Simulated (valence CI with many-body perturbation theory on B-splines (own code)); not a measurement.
## Rf⁷³⁺: fill in the table

Method: valence CI with perturbative core correlation (CI+MBPT): three valence electrons over a frozen Dirac-Fock core [Ar] 3d10, a basis of 11 s, 11 p, 10 d, 8 f, 5 g, 2 h functions for each j, with the one-electron correlation potential Σ1 (screened to all orders), the two-electron term Σ2, the three-electron term Σ3, Breit, model QED; selected single and double excitations, second order for the rest, scaled by the run's own slope (own B-spline code, finite nucleus).

No measured spectrum was set against this ion. As an estimate, large intervals hold to a few tenths of a per cent, small ones and those within an open d or f shell to about a per cent.

| Level | E (eV) |
| --- | --- |
| (4s^2 4p1/2) J=1/2 | 0.0 |
| (4s 4p1/2^2) J=1/2 | 186.2 |
| (4s^2 4p3/2) J=3/2 | 625.2 |
| (4s 4p1/2 4p3/2) J=3/2 [a] | 787.6 |
| (4s 4p1/2 4p3/2) J=5/2 | 802.1 |
| (4s 4p1/2 4p3/2) J=3/2 [b] | ? |
| (4s 4p1/2 4p3/2) J=1/2 | ? |
| (4s^2 4d3/2) J=3/2 | 901.2 |
| (4p1/2^2 4p3/2) J=3/2 | ? |
| (4s^2 4d5/2) J=5/2 | 1018.0 |
| (4s 4p1/2 4d3/2) J=3/2 [a] | 1049.4 |
| (4s 4p1/2 4d3/2) J=5/2 | 1063.5 |
| (4s 4p1/2 4d3/2) J=1/2 | 1084.6 |
| (4s 4p1/2 4d3/2) J=3/2 [b] | ? |
| (4s 4p1/2 4d5/2) J=5/2 [a] | ? |
| (4s 4p1/2 4d5/2) J=7/2 | ? |
| (4s 4p1/2 4d5/2) J=5/2 [b] | 1203.1 |
| (4s 4p1/2 4d5/2) J=3/2 | 1205.5 |
| (4p1/2^2 4d3/2) J=3/2 | 1262.1 |
| (4s^2 4f5/2) J=5/2 | 1295.4 |

Levels are named by their leading jj configuration (3d3/2^4 stands for four electrons in 3d with j = 3/2), which in mixed levels can hold well under half, so a name can repeat and another be missing. Letters in brackets count levels of one name in rising energy.

(1) The levels stand in rising order. What does the calculation give for the missing energies?

## Answers

(1) (4s 4p1/2 4p3/2) J=3/2 [b] 820.3; (4s 4p1/2 4p3/2) J=1/2 823.3; (4p1/2^2 4p3/2) J=3/2 1005.5; (4s 4p1/2 4d3/2) J=3/2 [b] 1089.0; (4s 4p1/2 4d5/2) J=5/2 [a] 1182.2; (4s 4p1/2 4d5/2) J=7/2 1193.7.

Cost: the run behind this needed 97 s of wall time on one thread of Arm Neoverse V2. The host was shared with other jobs, which can slow a run.
